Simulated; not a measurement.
Values are calculated unless marked as measured or tabulated.
No IV, 99 electrons, occupied as [Rn] 5f12.75 7s0.25 (fractional occupations, a model configuration). Code: a radial shooting solver on a logarithmic mesh with Libxc functionals. Model: scalar-relativistic Kohn-Sham, PBE, spin-polarised, spherical densities, finite nucleus; open shells are filled with parallel spins first (spin-orbit coupling, left out, can overturn this in heavy ions); Fermi nuclear charge, rms radius 5.9 fm (estimated from 0.836 A^(1/3) + 0.57 fm).

Local quantities along the radius. ELF = 1/(1 + alpha^2) is the electron localisation function; alpha = (tau - tau_W)/tau_unif compares the Pauli kinetic energy density with that of the uniform gas (summed over spins). tau is taken from the large components.

```
   r/bohr * ELF (the largest magnitude, 1, reaches the edge; | marks zero)
0.0007808 |                                                      *
0.0009163 |                                                      *
 0.001067 |                                                      *
 0.001252 |                                                      *
 0.001457 |                                                      *
  0.00171 |                                                      *
 0.001991 |                                                      *
 0.002336 |                                                      *
  0.00272 |                                                      *
 0.003192 |                                                      *
 0.003716 |                                                      *
 0.004326 |                                                      *
 0.005076 |                                                     *
 0.005909 |                                                    *
 0.006935 |                                                   *
 0.008073 |                                               *
 0.009474 |                                         *
  0.01103 |                                *
  0.01294 |                       *
  0.01507 |                  *
  0.01768 |                  *
  0.02058 |                      *
  0.02416 |                              *
  0.02812 |                                    *
  0.03274 |                                        *
  0.03842 |                                       *
  0.04473 |                                  *
  0.05249 |                         *
   0.0611 |                   *
   0.0717 |                    *
  0.08348 |                            *
  0.09796 |                                    *
    0.114 |                                     *
   0.1338 |                              *
   0.1558 |                    *
   0.1814 |                 *
   0.2128 |                           *
   0.2478 |                                    *
   0.2908 |                                      *
   0.3385 |                              *
   0.3972 |                 *
   0.4625 |                *
   0.5427 |                            *
   0.6318 |                                  *
   0.7414 |                                *
   0.8631 |                           *
    1.013 |                        *
    1.179 |                          *
    1.373 |                            *
    1.611 |                           *
    1.875 |                      *
    2.201 |             *
    2.562 |     *
    3.007 | *
      3.5 | *
    4.107 | *
    4.782 |  *
    5.611 |   *
    6.533 |  *
```

On this mesh the ELF has minima near r = 0.018, 0.061, 0.18, 0.46, 1.0 bohr, which separate the shells, and maxima near 0.033 (0.74), 0.11 (0.69), 0.29 (0.70), 0.63 (0.64), 1.4 (0.52).

Run time: the calculation behind this took 0.5 s on one thread (processor not recorded).
